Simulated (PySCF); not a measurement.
Molecule: furfural, C5H4O2.

Cartesian coordinates in Å; atom numbers follow the order of the lines, from 1:
```xyz
11

O    -2.977    1.049    0.290
C    -2.307    0.064    0.093
C    -0.852    0.079    0.022
C     0.069    1.090    0.143
C     1.342    0.484   -0.024
C     1.096   -0.847   -0.233
O    -0.217   -1.098   -0.206
H    -2.759   -0.949   -0.053
H    -0.167    2.135    0.330
H     2.317    0.965    0.005
H     1.747   -1.701   -0.409
```

Geometry PBE0-D3(BJ)/def2-SVP throughout; GIAO in PySCF 2.14, gas phase, one conformer, non-relativistic; equivalent atoms averaged; basis pcSseg-1.

(1) How do the absolute shieldings σ depend on the functional? (a selection of nuclei; ppm; last column core-seconds on shared hosts with different chips, so compare them loosely)

(2) Which nucleus among those listed moves most, in ppm?

## Answers

(1) 
```tsv
functional	kind	O1	O7	C2	C6	C4	C5	H8	H11	H10	core-s
PBE	GGA	-303.9	18.1	3.0	32.6	62.5	63.1	21.27	23.82	24.56	15
BP86	GGA	-297.9	19.1	2.8	31.9	61.8	62.6	21.36	23.88	24.62	14
B97-D	GGA	-273.8	27.1	7.6	35.3	64.3	65.7	21.62	24.05	24.84	28
PBE0	global hybrid	-310.6	25.7	3.3	33.6	63.1	66.1	21.51	23.77	24.52	11
WP04	global hybrid	-281.8	22.7	-6.1	20.4	48.0	52.6	22.26	24.25	25.04	11
B97-2	global hybrid	-289.7	30.0	6.9	35.9	64.8	68.0	21.69	23.91	24.69	20
BHandHLYP	global hybrid	-313.9	32.4	0.1	29.4	59.0	64.6	21.91	23.89	24.71	10
wB97X-D	range-separated hybrid	-307.5	29.7	0.9	32.2	61.6	65.8	21.67	23.87	24.65	13
```

(2) O1 (aldehyde oxygen): from -313.9 ppm with BHandHLYP to -273.8 ppm with B97-D. The smallest spread is 0.49 ppm, at H11. Proton shifts span only some 12 ppm, so a few tenths of a ppm matter as much there as several ppm in carbon.
